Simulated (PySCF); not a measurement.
All of these have the formula C2H10N2Si. Method: TDDFT CAM-B3LYP/def2-SVPD, vertical, gas phase, core orbitals frozen in the response (PySCF 2.14.0, density-fitted response routines). Geometries: PBE0-D3(BJ)/def2-SVP; one conformer of each isolated species. Triplets are in the Tamm–Dancoff approximation.

A. `CC[SiH](N)N`
B. `CN[SiH2]NC`
C. `CCN[SiH2]N`

Lowest singlet levels (six at most, fewer where fewer were computed) with oscillator strengths:

1. 197 nm (f 0.019); 190 nm (f 0.028); 184 nm (f 0.016); 169 nm (f 0.053); 167 nm (f 0.029); 163 nm (f 0.003)
2. 204 nm (f 0.004); 202 nm (f 0.002); 184 nm (f 0.015); 180 nm (f 0.035); 170 nm (f 0.050); 168 nm (f 0.012); T1 5.86 eV
3. 190 nm (f 0.046); 187 nm (f 0.032); 168 nm (f 0.003); 164 nm (f 0.006); 160 nm (f 0.050); 156 nm (f 0.029)

Task: Which spectrum belongs to which structure?

Result: 1 = C, 2 = B, 3 = A.
- A: S1 at 6.53 eV, HOMO→LUMO (73%), HOMO-1→LUMO+1 (12%); Löwdin shares by element: HOMO nitrogen 50%, carbon 14% or more, silicon 13% (atoms not listed hold the other 23%); LUMO silicon 33%, hydrogen 24% or more (atoms not listed hold the other 43%); HOMO -8.42 and LUMO 1.23 eV.
- B: S1 at 6.09 eV, HOMO→LUMO (50%), HOMO-1→LUMO+1 (22%), HOMO-1→LUMO (18%); Löwdin shares by element: HOMO nitrogen 56%, silicon 10%, carbon 8% or more (atoms not listed hold the other 26%); LUMO carbon 26%, silicon 26%, hydrogen 7% or more (atoms not listed hold the other 41%); HOMO -7.98 and LUMO 1.32 eV.
- C: S1 at 6.30 eV, HOMO→LUMO+1 (48%), HOMO→LUMO (31%), HOMO→LUMO+2 (13%); Löwdin shares by element: HOMO nitrogen 54% or more, carbon 16%, silicon 10% (atoms not listed hold the other 19%); LUMO silicon 38%, hydrogen 27% or more, nitrogen 13% or more (atoms not listed hold the other 21%); HOMO -8.05 and LUMO 1.29 eV.

Cost: 3 timed runs behind this (TDDFT CAM-B3LYP/def2-SVPD; inputs of 15 atoms) took 40 to 59 s of wall time each, on one thread of Arm Neoverse N1 (where recorded). Some hosts were shared with other jobs, which can slow a run.
